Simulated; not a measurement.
The gradient vanishes at this geometry of Se2H2.

```xyz
4

Se     0.0000     0.0000    -1.3380
Se     0.0000     0.0000     1.3380
H      1.0420     0.0000     0.0000
H     -1.0420     0.0000     0.0000
```
Charge 0, spin multiplicity 1.

Question: Is this stationary point a minimum or a saddle point for PBE/def2-TZVP, restricted as run? Give the evidence from the Hessian.

Answer: Saddle of order 2, 845i, 618i cm⁻¹. Modes (cm⁻¹): 845i, 618i, 273, 969, 1453, 1724. The lowest imaginary mode moves mainly H4, H3. Stepping along it and relaxing lowers the energy by 2.19 eV: the atoms rearrange to a network that is a trans-bent chain H–Se–Se–H, and the point group is then C2h (first-order saddle, 307i cm⁻¹). Further pushes lead 0.224 eV lower still, to a minimum (a twisted (dihedral 90°) chain H–Se–Se–H [SeH][SeH]; C2).
